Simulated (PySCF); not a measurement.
**Removing the step error of a finite difference**

System: CH5AlO2Se (SMILES C[O][Al]([OH])[SeH]), singlet, geometry from GFN2-xTB (such geometries of metal compounds can be far from the true shape), atoms displaced at random by about 0.03 Å a coordinate. Level: HF/STO-3G, gradient (PySCF). Sums are taken with unrounded values, so a last digit can differ.

Central differences of the energy along z of atom 6 gave a gradient component of 0.022937 Eh/bohr at step 0.05 and 0.029356 Eh/bohr at step 0.2 (atomic units).

Problem. Extrapolate to zero step.

Solution. The leading error of a symmetric difference goes as h², so A(h) = A0 + c h². Then c = (0.029356 - (0.022937))/(0.2² - 0.05²) = 0.171 (atomic units) and A0 = 0.022937 - c × 0.05² = 0.022509 Eh/bohr. The analytic value from the same program and level is 0.022513 Eh/bohr: the smaller step missed it by 0.000424, the extrapolation by -0.000004.
